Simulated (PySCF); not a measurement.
# Ac⁴⁹⁺: ionisation energy

Ac⁴⁹⁺ [Kr] 4d4 [4d3/2^4, M_J = 0] → Ac⁵⁰⁺ [Kr] 4d3 [4d3/2^3, M_J = 3/2], as a difference of total energies. All numbers are calculated (PySCF 2.14, the two-component X2C-1e Hamiltonian, in an uncontracted even-tempered set (16 s from 7.1 bohr⁻², ratio 2.8; 14 p from 9.3 bohr⁻², ratio 2.8; 9 d from 9.3 bohr⁻², ratio 2.8; 3 f from 35 bohr⁻², ratio 3)). Correlated levels: [Ar] 3d10 frozen; the 90 highest virtual spinors dropped. "Screened" scales the spin-orbit matrix elements by Boettger's factors to mimic the two-electron term; Breit and QED terms are absent.

```
                    method  ionisation energy (eV)
           GHF (spin-free)                  2739.7
          GMP2 (spin-free)                  2739.6
 GHF (screened spin-orbit)                  2764.1
GMP2 (screened spin-orbit)                  2764.5
```

Breit and QED terms and the two-electron picture change are absent.

The spin-free rows relax to the high-spin LS determinant and lack the spin-orbit shift.

The labels give the starting determinants; with spin-orbit coupling the two ends relaxed to ⟨J²⟩ = 0.00, ⟨L²⟩ = 2.59, ⟨S²⟩ = 2.59 and ⟨J²⟩ = 3.76, ⟨L²⟩ = 7.65, ⟨S²⟩ = 2.19.

For comparison: 2762 ± 4 eV (theoretical estimate listed by NIST; NIST Atomic Spectra Database, ionization energies).
